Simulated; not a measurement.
**Ligand exchange: C2H7ClGe + Si(CH3)(SiH3)Cl2 → C2H10GeSi + Si(CH3)Cl3**

Species: C2H7ClGe `C[CH2][GeH2][Cl]`, singlet; Si(CH3)(SiH3)Cl2, singlet; C2H10GeSi `C[CH2][GeH2][SiH3]`, singlet; Si(CH3)Cl3 (methyltrichlorosilane), singlet. The partners trade Cl for SiH3: Ge–Cl and Si–SiH3 bonds give way to Ge–SiH3 and Si–Cl.

Shapes, held fixed at every level: PBE0-D4/def2-TZVP. Flexible molecules stand in one conformer, not always the lowest. Programs: an electronic-structure code. Electronic energies: no zero-point or thermal term.

(1) Estimate ΔE of this reaction.

Answers

(1) The highest level, CCSD(T)/def2-TZVPP, gives ΔE = -34.5 kJ/mol; the levels span -38.5 to -22.5. The column of differences is taken from that level and isn't an error. No measured value is set beside it here. Relativity is left out for Ge unless named. Correlated rows may include outer-core shells of Ge, which these sets cover unevenly.

```json
{"level": "HF/def2-TZVPP", "kind": "Hartree–Fock", "ΔE (kJ/mol)": "-22.5", "less CCSD(T)/def2-TZVPP": "+12.0"}
{"level": "PBE-D4/def2-TZVPP", "kind": "GGA", "ΔE (kJ/mol)": "-32.0", "less CCSD(T)/def2-TZVPP": "+2.5"}
{"level": "B3LYP-D4/def2-TZVPP", "kind": "global hybrid", "ΔE (kJ/mol)": "-31.1", "less CCSD(T)/def2-TZVPP": "+3.4"}
{"level": "PBE0-D4/def2-TZVPP", "kind": "global hybrid", "ΔE (kJ/mol)": "-32.4", "less CCSD(T)/def2-TZVPP": "+2.1"}
{"level": "wB97M-V/def2-TZVPP", "kind": "range-separated hybrid", "ΔE (kJ/mol)": "-37.1", "less CCSD(T)/def2-TZVPP": "-2.6"}
{"level": "wB97X-V/def2-TZVPP", "kind": "range-separated hybrid", "ΔE (kJ/mol)": "-31.0", "less CCSD(T)/def2-TZVPP": "+3.5"}
{"level": "MP2/def2-TZVPP", "kind": "perturbation theory", "ΔE (kJ/mol)": "-38.5", "less CCSD(T)/def2-TZVPP": "-4.0"}
{"level": "CCSD(T)/def2-TZVPP", "kind": "coupled cluster or CI", "ΔE (kJ/mol)": "-34.5", "less CCSD(T)/def2-TZVPP": "0.0"}
```

Timing: 27 timed runs behind this (inputs of 8 to 14 atoms) took 1.8 s to 3.5 min of wall time each (median 4.7 s), on 2 to 4 threads of AMD EPYC 7R13 (where recorded), plus one NVIDIA H100 GPU for 6 of the runs. Of these: PBE-D4/def2-TZVPP single point (4 runs, 8 to 14 atoms), 2 to 3.2 s each on 2 to 4 threads, plus one NVIDIA H100 GPU for one of the runs; PBE0-D4/def2-TZVP vibrational analysis (3 runs, 8 to 11 atoms), 96 s to 3.2 min each on 4 threads. The times give a sense of scale, and aren't a controlled comparison. Some hosts and some GPUs were shared, and the program was a development build.
